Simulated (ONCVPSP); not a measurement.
## PBE ONCV dataset for Zn, fully relativistic all-electron reference.

The input file (ONCVPSP 4.0.1):

```
# ATOM AND REFERENCE CONFIGURATION
# atsym  z   nc   nv     iexc    psfile
  Zn 30.00    3    3        4      upf
#
#   n    l    f
    1    0    2.00
    2    0    2.00
    2    1    6.00
    3    0    2.00
    3    1    6.00
    3    2    9.00
#
# PSEUDOPOTENTIAL AND OPTIMIZATION
# lmax
    3
#
#   l,   rc,      ep,       ncon, nbas, qcut
    0    0.90    0.00    4    8   17.00
    1    1.10    0.00    4    8   12.40
    2    0.85    0.00    3    7   17.40
    3    0.85    0.11    4    7   13.50
#
# LOCAL POTENTIAL
# lloc, lpopt,  rc(5),   dvloc0
    2    5    0.85    0.00
#
# VANDERBILT-KLEINMAN-BYLANDER PROJECTORs
# l, nproj, debl
    0    2    0.70
    1    1    1.80
    2    0    3.40
    3    1    3.60
#
# MODEL CORE CHARGE
# icmod, fcfact, rcfact
    3    1.75    1.05
#
# LOG DERIVATIVE ANALYSIS
# epsh1, epsh2, depsh
   -8.00    5.00    0.04
#
# OUTPUT GRID
# rlmax, drl
    6.00    0.01
#
# TEST CONFIGURATIONS
# ncnf
    4
# nvcnf
#   n    l    f
    4
    3    0    2.00
    3    1    6.00
    3    2   10.00
    4    0    2.00
#
    4
    3    0    2.00
    3    1    6.00
    3    2   10.00
    4    0    1.00
#
    3
    3    0    2.00
    3    1    6.00
    3    2   10.00
#
    4
    3    0    2.00
    3    1    6.00
    3    2   10.00
    4    1    1.00
#
```

Command:

```bash
oncvpspr.x < Zn.dat > Zn.out
```

Resulting log (shortened: citation, most of the input echo, consistency checks and plot data are left out):

```
ONCVPSP  (Optimized Norm-Conservinng Vanderbilt PSeudopotential)
relativistic version 4.0.1

#   n    l    f        energy (Ha)
    1    0    2.00    -3.5153452D+02
    2    0    2.00    -4.4117045D+01
    2    1    6.00    -3.8159390D+01    -3.9036675D+01
    3    0    2.00    -6.2854819D+00
    3    1    6.00    -4.5576330D+00    -4.6719333D+00
    3    2    9.00    -1.8578562D+00    -1.8723829D+00

Reference configufation results
  iterations    21
  all-electron total energy (Ha)   -1.79355339D+03

Begin loop to  construct optimized pseudo wave functions
and semi-local pseudopoentials for all angular momenta

WARNING wellstate: negative energy specified for n= 4 l=  0
WARNING scattering state with energy  0.25000000
WARNING will be used for the first projector

   Wellstate for l =  0  n =  6 kap= -1
     eigenvalue =   0.2500
     asymptotic potential =   0.7500
     half-point radius =  4.4234

Calculating optimized projector #   1

 for l=   0

    Fraction of norm inside rc  0.825879
    Optimizing pswf for qcut=  16.99 a_B^-1,  ecut= 144.33 Ha
    Residual kinetic energy error=  4.12D-08 Ha

    Energy error per electron        Cutoff
         Ha          eV             Ha
         0.01000     0.27211       68.47
         0.00100     0.02721       86.68
         0.00010     0.00272      101.84
         0.00001     0.00027      115.16

Calculating optimized projector #   2

 for l=   0

    Fraction of norm inside rc  0.010588
    Optimizing pswf for qcut=  16.99 a_B^-1,  ecut= 144.33 Ha
    Residual kinetic energy error=  1.99D-09 Ha

    Energy error per electron        Cutoff
         Ha          eV             Ha
         0.01000     0.27211       39.81
         0.00100     0.02721       64.73
         0.00010     0.00272       85.11
         0.00001     0.00027      101.83

Calculating optimized projector #   1

 for l=   1

    Fraction of norm inside rc  0.905499
    Optimizing pswf for qcut=  12.39 a_B^-1,  ecut=  76.71 Ha
    Residual kinetic energy error=  3.30D-07 Ha

    Energy error per electron        Cutoff
         Ha          eV             Ha
         0.01000     0.27211       40.09
         0.00100     0.02721       50.69
         0.00010     0.00272       59.87
         0.00001     0.00027       67.15

Calculating optimized projector #   1

 for l=   1

    Fraction of norm inside rc  0.911975
    Optimizing pswf for qcut=  12.39 a_B^-1,  ecut=  76.71 Ha
    Residual kinetic energy error=  4.72D-07 Ha

    Energy error per electron        Cutoff
         Ha          eV             Ha
         0.01000     0.27211       40.97
         0.00100     0.02721       51.68
         0.00010     0.00272       61.12
         0.00001     0.00027       67.96

Calculating optimized projector #   1

 for l=   2

    Fraction of norm inside rc  0.617988
    Optimizing pswf for qcut=  17.39 a_B^-1,  ecut= 151.23 Ha
    Residual kinetic energy error=  5.28D-06 Ha

    Energy error per electron        Cutoff
         Ha          eV             Ha
         0.01000     0.27211      101.29
         0.00100     0.02721      120.68
         0.00010     0.00272      134.30
         0.00001     0.00027      147.03

Calculating optimized projector #   1

 for l=   2

    Fraction of norm inside rc  0.622257
    Optimizing pswf for qcut=  17.39 a_B^-1,  ecut= 151.23 Ha
    Residual kinetic energy error=  5.43D-06 Ha

    Energy error per electron        Cutoff
         Ha          eV             Ha
         0.01000     0.27211      101.53
         0.00100     0.02721      120.84
         0.00010     0.00272      134.45
         0.00001     0.00027      147.24

   Wellstate for l =  3  n =  4 kap= -4
     eigenvalue =   0.1100
     asymptotic potential =   0.6100
     half-point radius =  2.8745

Calculating optimized projector #   1

 for l=   3

    Fraction of norm inside rc  0.001218
    Optimizing pswf for qcut=  13.52 a_B^-1,  ecut=  91.41 Ha
    Residual kinetic energy error=  1.21D-06 Ha

    Energy error per electron        Cutoff
         Ha          eV             Ha
         0.01000     0.27211        7.53
         0.00100     0.02721       22.56
         0.00010     0.00272       47.89
         0.00001     0.00027       71.98

   Wellstate for l =  3  n =  4 kap=  3
     eigenvalue =   0.1100

Calculating optimized projector #   1

 for l=   3

    Fraction of norm inside rc  0.001220
    Optimizing pswf for qcut=  13.52 a_B^-1,  ecut=  91.41 Ha
    Residual kinetic energy error=  1.23D-06 Ha

    Energy error per electron        Cutoff
         Ha          eV             Ha
         0.01000     0.27211        7.54
         0.00100     0.02721       22.61
         0.00010     0.00272       47.98
         0.00001     0.00027       72.06

Construct Vanderbilt / Kleinmman-Bylander projectors

B matrix Hermiticity error, ll=  0  kap= -1
   1   2    5.9163D-04

  Orthonormal projector coefficients  2.6371E+01 -1.7472E+01

 Orthonormal scalar projector coefficients, l =  1
  1.6519E+01  4.7882E-04

 Orthonormal spin-orbit projector coefficients, l =  1
  1.9449E-01 -8.1336E-02

 Orthonormal scalar projector coefficients, l =  2

 Orthonormal spin-orbit projector coefficients, l =  2

 Orthonormal scalar projector coefficients, l =  3
 -5.7356E+00 -2.2569E-05

 Orthonormal spin-orbit projector coefficients, l =  3
 -2.1221E-02  2.0334E-03

Model core correction analysis
  based on d2Exc/dn_idn_j

d2excae - all-electron derivatives

   -3.350009D-02   -3.124410D-02   -2.470767D-02
   -3.124415D-02   -3.041054D-02   -2.446043D-02
   -2.470778D-02   -2.446048D-02   -2.407551D-02

d2excps - pseudofunction derivatives with no core correction

   -4.460897D-02   -4.251980D-02   -3.693697D-02
   -4.251990D-02   -4.112967D-02   -3.616272D-02
   -3.693716D-02   -3.616283D-02   -3.381093D-02

rms 2nd derivative error    1.135474E-02

rmatch, rhocmatch    0.3303   99.4441

Teter function model core charge with specified parameters

d2excps - pseudofunction derivatives with core correction

   -4.436771D-02   -4.217980D-02   -3.673410D-02
   -4.217990D-02   -4.060552D-02   -3.590311D-02
   -3.673428D-02   -3.590321D-02   -3.364551D-02

rms 2nd derivative error    1.107525E-02

Pseudoatom total energy -223.262358

Diagnostic tests using Vanderbilt-Kleinman-Bylander pseudopotentials
  relativistic with J = L +/- 1/2 projectors

   l  kap   rcore       rmatch      e in        delta e    norm test   slope test

   0  -1   0.9023388   0.9297357  -6.2854819   0.0000165   1.0000216   1.0000530
   0  -1   0.9023388   0.9297357   0.2500000   0.0001509   1.0008695   1.0008695

   1  -2   1.1058621   1.1394384  -4.5576330  -0.0000152   0.9999879   1.0000083
   1   1   1.1058621   1.1394384  -4.6719333  -0.0000037   0.9999973   0.9999948

   2  -3   0.8550427   0.8810036  -1.8578562  -0.0058115   1.0005387   0.9950669
   2   2   0.8550427   0.8810036  -1.8723829   0.0087152   0.9991689   1.0073662

   3  -4   0.8550427   0.8810036   0.1100000   0.0004437   1.0000146   1.0000146
   3   3   0.8550427   0.8810036   0.1099640   0.0006180   1.0000199   1.0000199

Diagnostic tests using Vanderbilt-Kleinman-Bylander pseudopotentials
  relativistic with scalar and spin-orbit non-local projectors

   l  kap   rcore       rmatch      e in        delta e    norm test   slope test

   0  -1   0.9023388   0.9297357  -6.2854819   0.0000165   1.0000216   1.0000530
   0  -1   0.9023388   0.9297357   0.2500000   0.0001509   1.0008695   1.0008695

   1  -2   1.1058621   1.1394384  -4.5576330  -0.0001011   1.0000056   1.0000072
   1   1   1.1058621   1.1394384  -4.6719333  -0.0000913   1.0000152   0.9999943

   2  -3   0.8550427   0.8810036  -1.8578562  -0.0058115   1.0005387   0.9950669
   2   2   0.8550427   0.8810036  -1.8723829   0.0087152   0.9991689   1.0073662

   3  -4   0.8550427   0.8810036   0.1100000   0.0004540   1.0000143   1.0000143
   3   3   0.8550427   0.8810036   0.1099640   0.0006283   1.0000196   1.0000196

Ghost test for J = L + 1/2

 Testing for bound ghosts
   n   l    E NL Schr. Eq   E Basis Diag.   E Cutoff

       0                      -12.598344    322.89  WARNING - GHOST(-)
   1   0       -6.285465       -6.285380    322.89

   2   1       -4.557648       -4.557617    182.88

   4   3       -0.307682        1.314332    289.31

 Testing for highly-localized positive-energy ghosts
       l    <radius>/rc     E Basis Diag.   E Cutoff

Ghost test for J = L - 1/2

 Testing for bound ghosts
   n   l    E NL Schr. Eq   E Basis Diag.   E Cutoff

       0                      -12.598344    322.89  WARNING - GHOST(-)
   1   0       -6.285465       -6.285380    322.89

   2   1       -4.671937       -4.671909    182.88

   4   3       -0.307682        1.314202    289.31

 Testing for highly-localized positive-energy ghosts
       l    <radius>/rc     E Basis Diag.   E Cutoff

Test configuration 0

   n   l kap    f        eae           eps        diff
   1   0  -1  2.0000 -351.53452120
   2   0  -1  2.0000  -44.11704483
   2   1  -2  4.0000  -38.15939004
   2   1   1  2.0000  -39.03667530
   3   0  -1  2.0000   -6.28548189   -6.28546539    1.65E-05
   3   1  -2  4.0000   -4.55763305   -4.55764829   -1.52E-05
   3   1   1  2.0000   -4.67193332   -4.67193703   -3.71E-06
   3   2  -3  5.4000   -1.85785621   -1.86366774   -5.81E-03
   3   2   2  3.6000   -1.87238289   -1.86366774    8.72E-03

    Total energies and differences
      AE_ref= -1.79355339E+03  AE_tst= -1.79355339E+03  dif=  0.00E+00
      PS_ref= -2.23262358E+02  PS_tst= -2.23262358E+02  dif= -5.68E-14
      PSP excitation error=  5.68E-14

Test configuration 1

   n   l kap    f        eae           eps        diff
   1   0  -1  2.0000 -349.97014344
   2   0  -1  2.0000  -42.55238118
   2   1  -2  4.0000  -36.59504302
   2   1   1  2.0000  -37.47234239
   3   0  -1  2.0000   -4.74781926   -4.74663264    1.19E-03
   3   1  -2  4.0000   -3.02733148   -3.02616949    1.16E-03
   3   1   1  2.0000   -3.13994942   -3.13876144    1.19E-03
   3   2  -3  6.0000   -0.36741310   -0.37209226   -4.68E-03
   3   2   2  4.0000   -0.38051470   -0.37209226    8.42E-03
   4   0  -1  2.0000   -0.21970460   -0.21967392    3.07E-05

    Total energies and differences
      AE_ref= -1.79355339E+03  AE_tst= -1.79608415E+03  dif= -2.53E+00
      PS_ref= -2.23262358E+02  PS_tst= -2.25792510E+02  dif= -2.53E+00
      PSP excitation error= -6.06E-04

Test configuration 2

   n   l kap    f        eae           eps        diff
   1   0  -1  2.0000 -350.32715661
   2   0  -1  2.0000  -42.90179435
   2   1  -2  4.0000  -36.94505461
   2   1   1  2.0000  -37.82243450
   3   0  -1  2.0000   -5.10308090   -5.10157500    1.51E-03
   3   1  -2  4.0000   -3.38318417   -3.38163997    1.54E-03
   3   1   1  2.0000   -3.49561396   -3.49404931    1.56E-03
   3   2  -3  6.0000   -0.72086928   -0.72551390   -4.64E-03
   3   2   2  4.0000   -0.73406706   -0.72551390    8.55E-03
   4   0  -1  1.0000   -0.51437573   -0.51426622    1.10E-04

    Total energies and differences
      AE_ref= -1.79355339E+03  AE_tst= -1.79572074E+03  dif= -2.17E+00
      PS_ref= -2.23262358E+02  PS_tst= -2.25429165E+02  dif= -2.17E+00
      PSP excitation error= -5.38E-04

Test configuration 3

   n   l kap    f        eae           eps        diff
   1   0  -1  2.0000 -350.74357910
   2   0  -1  2.0000  -43.30654366
   2   1  -2  4.0000  -37.35071402
   2   1   1  2.0000  -38.22821799
   3   0  -1  2.0000   -5.51511214   -5.51320590    1.91E-03
   3   1  -2  4.0000   -3.79565160   -3.79361218    2.04E-03
   3   1   1  2.0000   -3.90789625   -3.90584553    2.05E-03
   3   2  -3  6.0000   -1.12852395   -1.13316926   -4.65E-03
   3   2   2  4.0000   -1.14186693   -1.13316926    8.70E-03

    Total energies and differences
      AE_ref= -1.79355339E+03  AE_tst= -1.79504297E+03  dif= -1.49E+00
      PS_ref= -2.23262358E+02  PS_tst= -2.24751571E+02  dif= -1.49E+00
      PSP excitation error= -3.68E-04

Test configuration 4

   n   l kap    f        eae           eps        diff
   1   0  -1  2.0000 -350.39516880
   2   0  -1  2.0000  -42.96559794
   2   1  -2  4.0000  -37.00904101
   2   1   1  2.0000  -37.88645495
   3   0  -1  2.0000   -5.17089807   -5.16989711    1.00E-03
   3   1  -2  4.0000   -3.45110383   -3.45001986    1.08E-03
   3   1   1  2.0000   -3.56345855   -3.56235786    1.10E-03
   3   2  -3  6.0000   -0.78651180   -0.79176823   -5.26E-03
   3   2   2  4.0000   -0.79977067   -0.79176823    8.00E-03
   4   1  -2  0.6667   -0.31750911   -0.31707396    4.35E-04
   4   1   1  0.3333   -0.32239942   -0.32177666    6.23E-04

    Total energies and differences
      AE_ref= -1.79355339E+03  AE_tst= -1.79548837E+03  dif= -1.93E+00
      PS_ref= -2.23262358E+02  PS_tst= -2.25196159E+02  dif= -1.93E+00
      PSP excitation error= -1.18E-03
```

Note: ghosts flagged at negative energy: s at -342.8 eV; no localised positive-energy state flagged. A true bound ghost makes a file unfit for plane-wave use.

The run took about 6.2 s on one core of a shared server CPU.
